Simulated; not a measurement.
Values are calculated unless marked as measured or tabulated.
K4.5+, configuration [Ne] 3s2 3p(up 2, down 0.5) (fractional occupations, a model configuration). Level of theory: scalar-relativistic Kohn-Sham, r2SCAN, spin-polarised, spherical densities, finite nucleus; meta-GGA in the generalised Kohn-Sham scheme; Fermi nuclear charge, rms radius 3.4349 fm (a radial shooting solver on a logarithmic mesh with Libxc functionals).

Unscreened Slater integrals over Kohn-Sham orbitals (eV). They are taken over the spin-up orbitals.

F0(3p,3p): 20.150
F2(3p,3p): 10.336
F0(3p,3s): 20.638
G1(3p,3s): 13.887
F0(3p,2p): 27.066
F2(3p,2p): 5.3818
G0(3p,2p): 2.1828
G2(3p,2p): 2.2373
F0(3s,3s): 21.177
F0(3s,2p): 27.912
G1(3s,2p): 2.3303
F0(2p,2p): 71.503
F2(2p,2p): 33.394

Derived for the open shells (J is the average intra-shell exchange parameter used in DFT+U). 3p: J = F2/5 = 2.067 eV.

Cost: the calculation behind this needed 0.09 s of wall time on one thread (processor not recorded).
